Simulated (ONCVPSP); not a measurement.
## Configuration tests for Be (Z = 4) (ONCV)

```
Element                 : beryllium
Generator               : ONCVPSP 4.0.1
Type                    : optimised norm-conserving Vanderbilt (ONCV)
Functional              : PBEsol
Relativity              : scalar-relativistic
Frozen core             : [He]
Valence charge          : 2
Reference configuration : 2s2
Partial waves           : 2s: rc 2.15 bohr, ncon 4, nbas 9, qcut 3.4 1/bohr, 3 projectors, debl 3 Ha; p scattering state at 0.09 Ha: rc 2.30 bohr, ncon 4, nbas 7, qcut 3.9 1/bohr, 1 projector
Local potential         : polynomial inside 1.90 bohr (lpopt 5, dvloc0 4 Ha)
Core correction         : none
```

In the p channel the program set the typed energies aside and used 0.050 Ha.

Energies are relative to the spin-unpolarised reference configuration 2s2; without spin polarisation the order of configurations can differ from experiment. Not all tests gave a result: 1 of 4 tests not solved or not reliable.

| valence configuration | charge | ΔE all-electron (eV) | error AE − PS (meV) |
| --- | --- | --- | --- |
| 2s1 | +1 | 9.458 | +4.4 |
| 2s1.5 | +0.5 | 3.721 | +0.5 |
| 2s1 2p1 | 0 | 3.594 | -7.6 |

Levels in the configuration 2s1:

| level | all-electron (eV) | pseudo (eV) |
| --- | --- | --- |
| 2s | -13.577 | -13.562 |

Time and hardware: the ONCVPSP run behind this needed 2.9 s of wall time on one thread (processor not recorded).
